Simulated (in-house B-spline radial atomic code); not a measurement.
RPA and G0W0 on SCAN: Fm⁷⁺

Configuration [Rn] 5f7, highest spin, mean-field start SCAN. Computed with an all-electron radial atomic-structure program (B-spline basis): all electrons, scalar-relativistic (spin-free one-electron X2C), finite nucleus, each spin shell either full or empty, empty states to l = 9 with an (l + 1/2)⁻⁴ tail; G0W0 by contour deformation at full frequency.

Without the two-electron picture change, the correlation of inner shells comes somewhat too large for so heavy an element.

Command:
```bash
python run_gw.py task.json out
```
Settings (radii: box in bohr, nucleus in fm):
```
Z                        100
electrons                93
configuration            [Rn] 5f7
hamiltonian              x2c
method                   scan,scan
lmax                     9
rms_radius               5.88517
spin_polarised           True
box_radius               8.41
intervals                65
```

Time taken, with all properties: 13 s on 1 thread of Arm Neoverse N1, with other jobs on the host.

Energies (hartree):

```json
{"term": "mean-field total", "value": "-34732.28516"}
{"term": "Hartree-Fock functional on these orbitals", "value": "-34721.87907"}
{"term": "direct second order", "value": "-9.9052"}
{"term": "second-order exchange", "value": "2.441"}
{"term": "SOSEX correction", "value": "2.3141"}
```

Question: What is the RPA correlation energy, and what remains with SOSEX?

Answer: RPA gives -8.8101 hartree (-2.58 eV per electron); RPA + SOSEX gives -6.4959, and the second-order doubles -7.4642 hartree (no singles). RPA lacks exchange-type terms and so overcorrelates at short range.

Quasi-particle levels (eV):

| level | occupied | mean field | Σx - vxc | Σc | QP weight | G0W0 |
| --- | --- | --- | --- | --- | --- | --- |
| 5f up | yes | -110.77 | -11.44 | ? | ? | ? |
| 6p down | yes | -115.70 | -6.04 | -1.08 | 0.873 | -122.82 |
| 5f down | no | -104.60 | 15.26 | -6.70 | 0.854 | -96.05 |

G0W0 = mean field + (Σx - vxc) + Σc, with Σc (partial-wave tail included) taken at the quasi-particle energy. Only the outer levels were computed. Levels of low weight are left out.

Question: Where does G0W0 put 5f up?

Answer: At -120.74 eV, with Σc = 1.46 eV and a quasi-particle weight of 0.756. The tabulated removal energy is 120 ± 2.1 eV (NIST, tabulated theory); the calculation leaves out spin-orbit coupling, Breit and QED terms, and what these don't explain is the method's own error.
